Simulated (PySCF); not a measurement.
B(Cl)(Me)(NCO) (C2H3BClNO), SMILES CB(Cl)N=C=O. Atoms are numbered in the order given.

```xyz
9

B      0.1852    -0.3376     0.6242
Cl     1.8403    -0.4592     0.0055
C     -0.1824    -0.9572     2.0081
H     -0.3620    -2.0377     1.8589
H     -1.1014    -0.5282     2.4313
H      0.6401    -0.8764     2.7329
N     -0.7709     0.2991    -0.1989
C     -1.4061     0.8695    -1.0393
O     -2.0576     1.4210    -1.8323
```

Geometry: PBE0-D3(BJ)/def2-SVP. This is a generated structure with no PubChem entry under its InChIKey; it may be hypothetical. One conformer was computed; it need not be the lowest.

The numbers are results of CAM-B3LYP/def2-TZVP (PySCF), not measurements.

Atomic charges (e):

| atom | Löwdin | meta-Löwdin |
|---|---|---|
| B1 | -0.98 | 0.26 |
| Cl2 | 0.56 | -0.10 |
| C3 | -0.26 | -0.46 |
| H4 | 0.16 | 0.15 |
| H5 | 0.15 | 0.13 |
| H6 | 0.15 | 0.14 |
| N7 | 0.29 | -0.30 |
| C8 | -0.27 | 0.53 |
| O9 | 0.20 | -0.35 |

Question: Give the Mayer and Wiberg (Löwdin basis) orders of the bonds. (The exact figures need the calculation; the answer reports its results.)

Answer: 
```tsv
bond	Mayer	Wiberg
B1–Cl2	1.36	2.08
B1–C3	1.05	1.36
C3–H4	0.93	0.84
C3–H5	0.96	0.86
C3–H6	0.95	0.86
B1–N7	1.20	1.51
N7–C8	2.12	2.32
C8–O9	2.14	2.85
```
